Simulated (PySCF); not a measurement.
# Deuteron quadrupole couplings in `C#C[Si@@H](Cl)S/C=C\C(=C)C`

Species: C₇H₉ClSSi.
Numbering: `[CH:1]#[C:2][Si@@H:3]([Cl:4])[S:5]/[CH:6]=[CH:7]\[C:8](=[CH2:9])[CH3:10]` (hydrogens: H11 on C1; H12 on Si3; H13 on C6; H14 on C7; H15, H16 on C9; H17, H18, H19 on C10)

Cartesian coordinates in Å at the GFN2-xTB level; atoms count from 1:
```xyz
19
C7H9ClSSi angstrom
C      4.3667    0.6392   -0.2916
C      3.6836   -0.3462   -0.1958
Si     2.5625   -1.8052   -0.0171
Cl     3.2478   -3.0724    1.3825
S      0.6364   -1.0830    0.6524
C      0.3367    0.1883   -0.5276
C     -0.8091    0.8330   -0.7659
C     -2.1250    0.6786   -0.1743
C     -3.1272    1.4449   -0.6133
C     -2.3428   -0.3303    0.9091
H      4.9796    1.4904   -0.3770
H      2.4037   -2.4606   -1.3090
H      1.2219    0.4593   -1.0823
H     -0.7581    1.5991   -1.5317
H     -2.9890    2.1737   -1.3942
H     -4.1206    1.3648   -0.2068
H     -2.1183   -1.3315    0.5465
H     -1.6847   -0.1300    1.7522
H     -3.3740   -0.3030    1.2518
```

Level: PBE0/pcSseg-1 (PySCF, non-relativistic); Q(2H) = 0.00286 b; rigid geometry, the same for H and D, with no vibrational averaging.

Question: Rank these positions by the coupling χzz of a deuteron there, largest first.
A. H11 (alkyne hydrogen)
B. H18 (methyl hydrogen)
C. H13 (vinylic hydrogen)
D. H12 (Si–H hydrogen)
E. H15 (vinylic hydrogen)

Answer: A (259 kHz), E (227 kHz), C (217 kHz), B (208 kHz), D (109 kHz).

Q: Give the electric field gradient Vzz (the principal value of largest size), its asymmetry and the 2H coupling at each hydrogen.

A: 
```csv
atom,bonded to,bond length (Å),Vzz (au),η,χzz (kHz)
H11,C1,1.052,0.3848,0.01,259
H12,Si3,1.457,0.1620,0.03,109
H13,C6,1.079,0.3230,0.12,217
H14,C7,1.084,0.3174,0.09,213
H15,C9,1.077,0.3374,0.07,227
H16,C9,1.076,0.3385,0.06,227
H17,C10,1.088,0.3096,0.03,208
H18,C10,1.088,0.3099,0.03,208
H19,C10,1.087,0.3152,0.03,212
```

Q: Average by the element that carries the hydrogen.

A: on C: 221 kHz over 8 positions, mean bond length 1.079 Å; on Si: 109 kHz over 1 position, mean bond length 1.457 Å.

Q: How does χzz go with the bond length over the 8 C–H bonds?

A: A straight-line fit has a slope of -14.1 kHz for each 0.01 Å, with a correlation coefficient of -0.99, over lengths from 1.052 to 1.088 Å. The longer bonds have the smaller couplings here.

Q: Give the 2H NMR doublet splittings at H13 for a magnetic field along the z, y and x axes of the gradient: 3χ/2, 3χ(1 + η)/4, 3χ(1 − η)/4.

A: With |χ| = 217.0 kHz and η = 0.122: 326, 183 and 143 kHz, to first order and without motion.

Geometry: GFN2-xTB, one conformer, isolated molecule. GFN2-xTB bond lengths can be off by several hundredths of an ångström, more for odd bonds, and the gradients follow them. The small basis limits the accuracy of the gradients.

The run behind these numbers computed NMR shieldings as well. On one thread, Arm Neoverse V2 (aarch64) (shared host), this took 63 s of wall time (with the writing of density and orbital grids) and 1.0 GiB of memory at its peak.
